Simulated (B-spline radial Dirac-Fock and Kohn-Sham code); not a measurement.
## Radiative decay of the L2 hole in Cf³⁺

System: Cf³⁺ in the configuration [Rn] 5f9.

These are calculated numbers from an atomic code on a B-spline grid; the model is independent-particle radiative and Coulomb Auger rates from relativistic LDA hole-state orbitals, with Dirac-Fock energies.

```
 line  multipole  energy (eV)  width (meV)  share (%)
L2-M1         E1      18339.1          123       2.12
L2-M3         E2      19981.4         7.09      0.122
L2-M4         E1      20621.5         4360       75.1
L2-N1         E1      23286.6         34.5      0.594
L2-N3         E2      23810.7         2.24     0.0386
L2-N4         E1      24111.6         1040       17.8
L2-N6         E2      24569.4         7.64      0.132
L2-O1         E1      24686.1         9.51      0.164
L2-O4         E1      24967.3          224       3.85
L2-P1         E1      25050.6         1.99     0.0342
```

The listed lines hold 99.9 % of the radiative rate. The radiative width is 5.81 eV in the length form and 5.96 eV in the velocity form; the two differ because the transition energies are not eigenvalue differences of the potential that gave the orbitals.
